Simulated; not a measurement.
The numbers below are computed, except where a source is named.
Po3+, configuration [Hg] 6p1 (the NIST ground configuration). Code: a radial shooting solver on a logarithmic mesh with Libxc functionals. Model: scalar-relativistic Kohn-Sham, SCAN, spin-polarised, spherical densities, finite nucleus; open shells are filled with parallel spins first (spin-orbit coupling, left out, can overturn this in heavy ions); meta-GGA in the generalised Kohn-Sham scheme; Fermi nuclear charge, rms radius 5.5628 fm.

X-ray form factor f0, the Fourier transform of the density (f0(0) = 81):

| sin(theta)/lambda (1/angstrom) | f0 (electrons) |
|---|---|
| 0.05 | 80.202 |
| 0.1 | 77.978 |
| 0.15 | 74.751 |
| 0.2 | 70.997 |
| 0.25 | 67.095 |
| 0.3 | 63.276 |
| 0.4 | 56.284 |
| 0.5 | 50.307 |
| 0.6 | 45.277 |
| 0.8 | 37.383 |
| 1 | 31.302 |
| 1.25 | 25.271 |
| 1.5 | 20.778 |
| 2 | 15.629 |

Timing: the calculation behind this took 0.35 s (wall time) on one thread (processor not recorded).
